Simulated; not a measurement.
C2H2F2Si can be A, `FC1=C(F)[SiH2]1`, or B, `C#C[SiH](F)F`.

Isolated molecules relaxed with PBE0-D4/def2-TZVP; ΔE leaves out vibrations. CBS: MP2 limit from def2 TZ/QZ plus the TZ coupled-cluster correction, frozen cores. DFT in def2-TZVPP. B3LYP here is the variant with VWN-RPA as its local correlation; programs differ in this.

Problem. Which isomer does CCSD(T)/CBS put lower? Give the gap. (An estimate is asked.)

Solution. Computed: B, by 122.5 kcal/mol.

Problem. Give E(B) − E(A) in kcal/mol with MP2/def2-TZVPP, B3LYP, CCSD(T)/def2-SVP, ωB97M-V, B3LYP-D4, B2PLYP, LDA (SPW92). (An estimate is asked.)

Solution. Computed: MP2/def2-TZVPP -125.4, B3LYP -115.5, CCSD(T)/def2-SVP -108.4, ωB97M-V -115.1, B3LYP-D4 -115.5, B2PLYP -120.3, LDA (SPW92) -96.5. None reverses the order clearly.

Problem. Does the order hold for the free energy at 298.15 K (harmonic terms from PBE0-D4)? (Estimate.)

Solution. The calculation gave: Yes: G(B) − G(A) = -122.5 kcal/mol.

Largest T1 diagnostic: 0.014.

In def2-TZVPP, CCSD(T) changes the Hartree–Fock value by +7.5 kcal/mol (the triples alone add +1.6 kcal/mol) and MP2 changes it by +2.7 kcal/mol. From PBE to PBE0 (25 % exact exchange), in def2-TZVPP and without D4, E(B) − E(A) moves by −4.3 kcal/mol.

Wall-clock times of runs on species here (7 atoms): CCSD(T)/def2-SVP single point (2 runs), 1.8 to 1.9 s each; PBE0-D4/def2-TZVP vibrational analysis (2 runs), 66 to 67 s each. They ran on 2 threads of Arm Neoverse V2 (where recorded). Some hosts were shared with other jobs. The program was a development build.
